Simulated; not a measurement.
Ru+, 43 electrons, occupied as [Kr] 4d7 (the NIST ground configuration). Method: scalar-relativistic Kohn-Sham, r2SCAN, spin-unpolarised, spherical densities, finite nucleus; meta-GGA in the generalised Kohn-Sham scheme; Fermi nuclear charge, rms radius 4.4809 fm; computed with a radial shooting solver on a logarithmic mesh with Libxc functionals.

Unscreened Slater integrals over Kohn-Sham orbitals (eV).

| integral | value |
|---|---|
| F0(4d,4d) | 15.250 |
| F2(4d,4d) | 7.4466 |
| F4(4d,4d) | 4.8063 |
| F0(4d,4p) | 17.706 |
| F2(4d,4p) | 8.4443 |
| G1(4d,4p) | 10.457 |
| G3(4d,4p) | 6.3393 |
| F0(4d,4s) | 18.274 |
| G2(4d,4s) | 7.4750 |
| F0(4d,3d) | 21.055 |
| F2(4d,3d) | 3.6311 |
| F4(4d,3d) | 1.5421 |
| G0(4d,3d) | 1.1294 |
| G2(4d,3d) | 1.2792 |
| G4(4d,3d) | 0.96515 |
| F0(4p,4p) | 21.644 |
| F2(4p,4p) | 11.361 |
| F0(4p,4s) | 22.682 |
| G1(4p,4s) | 15.382 |
| F0(4p,3d) | 28.098 |
| F2(4p,3d) | 6.4597 |
| G1(4p,3d) | 2.0368 |
| G3(4p,3d) | 1.9746 |
| F0(4s,4s) | 23.901 |
| F0(4s,3d) | 30.491 |
| G2(4s,3d) | 2.4391 |
| F0(3d,3d) | 64.471 |
| F2(3d,3d) | 31.926 |
| F4(3d,3d) | 20.323 |

Derived for the open shells (J is the average intra-shell exchange parameter used in DFT+U). 4d: Racah B = F2/49 - 5 F4/441 = 0.09748 eV, C = 35 F4/441 = 0.3814 eV, C/B = 3.91, F4/F2 = 0.645, J = (F2 + F4)/14 = 0.8752 eV.

The run behind this took 0.09 s of wall time on one thread (processor not recorded).
